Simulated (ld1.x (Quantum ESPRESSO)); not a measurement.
## Plane-wave convergence, TM potential for fermium

```json
{
  "Element": "fermium",
  "Generator": "ld1.x (Quantum ESPRESSO) 7.5",
  "Type": "norm-conserving Troullier–Martins (Kleinman–Bylander form)",
  "Functional": "LDA (PZ)",
  "Relativity": "scalar-relativistic",
  "Frozen core": "[Xe] 4f14 5d10 6s2",
  "Valence charge": "20",
  "Reference configuration": "5f12 6p6 6d0 7s2 7p0",
  "Partial waves": "7s (bound): rc 2.30 bohr; 6p (bound): rc 1.65 bohr; 5f (bound): rc 1.40 bohr; 6d (bound, empty): rc 0.70 bohr",
  "Local potential": "the d channel",
  "Core correction": "Bessel-smoothed model core, default radius (core density twice the valence density)"
}
```

The pseudo-atom Hamiltonian at the reference potential is diagonalised in spherical Bessel functions j_l(qr) that vanish at 20 bohr, with q² up to the cutoff. All-electron valence levels (Ry): 7s -0.3133, 6p -1.8467, 7p -0.0651, 5f -0.3770, 6d -0.0495.

Problem. How do the lowest levels (Ry) of each channel move with the cutoff, and are there ghosts?

Solution.

```
cutoff (Ry)      s #1     s #2     s #3    s #4     p #1     p #2     p #3    p #4     f #1    f #2      d #1     d #2    d #3  Σ f·Δε (mRy)
          8   -6.5678  -0.2902   0.0069  0.1158  -1.7605  -0.0620   0.0590  0.1942   0.1024  0.2151   -0.5242   0.0468  0.1359        6316.4
         15  -12.6679  -0.3122   0.0048  0.1133  -1.8122  -0.0683   0.0567  0.1895   0.1023  0.2149   -1.9611   0.0372  0.1157        5962.2
         21  -15.3423  -0.3129   0.0042  0.1104  -1.8211  -0.0683   0.0566  0.1893   0.1023  0.2148   -3.7273   0.0303  0.1046        5907.4
         35  -17.7151  -2.0785  -0.3129  0.0049  -1.8446  -0.0773   0.0510  0.1673   0.1023  0.2145   -6.7846   0.0145  0.0880        5766.2
         45  -18.4944  -3.0877  -0.3132  0.0046  -2.4411  -1.8313  -0.0639  0.0584   0.1023  0.2139   -8.3139  -0.0013  0.0787        5844.7
         60  -18.8161  -4.1200  -0.3132  0.0046  -4.5746  -1.8450  -0.0644  0.0582   0.1021  0.2085   -9.5872  -0.0271  0.0700        5760.2
         90  -18.8507  -4.6549  -0.3133  0.0046  -5.4764  -1.8466  -0.0645  0.0582  -0.2340  0.1025  -10.0808  -0.0472  0.0659        1717.3
        110  -18.8513  -4.6779  -0.3133  0.0046  -5.4868  -1.8467  -0.0646  0.0582  -0.3504  0.1025  -10.0897  -0.0484  0.0657         319.9
        160  -18.8529  -4.6830  -0.3133  0.0046  -5.5069  -1.8467  -0.0646  0.0582  -0.3769  0.1025  -10.1186  -0.0488  0.0656           2.0
        200  -18.8560  -4.6853  -0.3133  0.0046  -5.5086  -1.8467  -0.0646  0.0582  -0.3769  0.1025  -10.1316  -0.0492  0.0655           1.3
        300  -18.8594  -4.6873  -0.3133  0.0046  -5.5167  -1.8467  -0.0646  0.0582  -0.3770  0.1025  -10.1353  -0.0493  0.0655           0.0
        400  -18.8600  -4.6881  -0.3133  0.0046  -5.5183  -1.8467  -0.0646  0.0582  -0.3770  0.1025  -10.1382  -0.0494  0.0655           0.0
```

Result: ghost states, extra bound levels that the all-electron valence spectrum of the same l lacks: s at -256.6 eV, d at -137.9 eV, p at -75.1 eV, s at -63.8 eV (a true bound ghost makes a file unfit for plane-wave use); 10 mRy is reached at 160 Ry and 1 mRy at 230 Ry.

1 of 9 tests not solved or not reliable.

The calculation behind this needed 2.9 s (wall time) on one thread (processor not recorded).
